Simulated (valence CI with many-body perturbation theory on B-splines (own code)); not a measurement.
# Hyperfine factors and g values of Es76+

Computed by configuration interaction combined with many-body perturbation theory (CI+MBPT): five valence electrons over a frozen Dirac-Fock core [Ar], radial functions for each j: 7 s, 7 p, 8 d, 6 f, 4 g, 1 h, with the one-electron correlation potential Σ1 (screened to all orders), the two-electron term Σ2, the three-electron term Σ3, Breit, model QED; selected single and double excitations, second order for the rest (own B-spline code, finite nucleus).

No measured spectrum was set against this ion. As an estimate, large intervals hold to a few tenths of a per cent, small ones and those within an open d or f shell to about a per cent. The list stops below the first excitations out of the core. Only levels of the ground parity were solved; by the run's estimate the other parity begins above the list, which can be wrong where configurations are misplaced.

A/g_I is the dipole constant over the nuclear g factor μ/I (μ in nuclear magnetons, uniformly magnetised nucleus), B/Q the quadrupole constant per barn. Both hold the static response of the core; the bare values leave it out. Large factors of s and p1/2 electrons are usually good to 5 to 10 %; those of open d and f shells near neutrality can be off by tens of per cent, and small factors of p3/2, d and f electrons come from cancelling terms and can be off by a factor of two or in sign, in half-filled shells by more. B is blank for J = 1/2, where it vanishes, and for nearly pure S terms. Energies count from the lowest level.

Levels are named by their leading jj configuration (3d3/2^4 stands for four electrons in 3d with j = 3/2), which in mixed levels can hold well under half, so a name can repeat and another be missing. Letters in brackets count levels of one name in rising energy.

```json
{"Level": "(3d3/2^4 3d5/2) J=5/2", "E (cm⁻¹)": "0", "g": "1.204", "A/g_I (MHz)": "107000", "A/g_I bare": "110000", "B/Q (MHz/b)": "223000", "B/Q bare": "223000"}
{"Level": "(3d3/2^3 3d5/2^2) J=5/2 [a]", "E (cm⁻¹)": "2118500", "g": "1.296", "A/g_I (MHz)": "59600", "A/g_I bare": "62900", "B/Q (MHz/b)": "68300", "B/Q bare": "67900"}
{"Level": "(3d3/2^3 3d5/2^2) J=11/2", "E (cm⁻¹)": "2233600", "g": "1.074", "A/g_I (MHz)": "162000", "A/g_I bare": "164000", "B/Q (MHz/b)": "-34000", "B/Q bare": "-35200"}
{"Level": "(3d3/2^3 3d5/2^2) J=7/2 [a]", "E (cm⁻¹)": "2236600", "g": "1.151", "A/g_I (MHz)": "122000", "A/g_I bare": "124000", "B/Q (MHz/b)": "232000", "B/Q bare": "232000"}
{"Level": "(3d3/2^3 3d5/2^2) J=3/2 [a]", "E (cm⁻¹)": "2272900", "g": "1.087", "A/g_I (MHz)": "165000", "A/g_I bare": "167000", "B/Q (MHz/b)": "193000", "B/Q bare": "193000"}
{"Level": "(3d3/2^3 3d5/2^2) J=9/2", "E (cm⁻¹)": "2316700", "g": "1.112", "A/g_I (MHz)": "143000", "A/g_I bare": "145000", "B/Q (MHz/b)": "244000", "B/Q bare": "244000"}
{"Level": "(3d3/2^3 3d5/2^2) J=5/2 [b]", "E (cm⁻¹)": "2374200", "g": "1.108", "A/g_I (MHz)": "146000", "A/g_I bare": "148000", "B/Q (MHz/b)": "-27500", "B/Q bare": "-27300"}
{"Level": "(3d3/2^3 3d5/2^2) J=7/2 [b]", "E (cm⁻¹)": "2419400", "g": "1.045", "A/g_I (MHz)": "177000", "A/g_I bare": "179000", "B/Q (MHz/b)": "-265000", "B/Q bare": "-265000"}
{"Level": "(3d3/2^3 3d5/2^2) J=1/2", "E (cm⁻¹)": "2449900", "g": "1.671", "A/g_I (MHz)": "-93300", "A/g_I bare": "-86900", "B/Q (MHz/b)": "", "B/Q bare": ""}
{"Level": "(3d3/2^3 3d5/2^2) J=3/2 [b]", "E (cm⁻¹)": "2665000", "g": "0.803", "A/g_I (MHz)": "285000", "A/g_I bare": "285000", "B/Q (MHz/b)": "-275000", "B/Q bare": "-275000"}
```

Time and hardware: the run behind this took 74 s of wall time on one thread of Arm Neoverse V1. The host was shared with other jobs, which can slow a run.
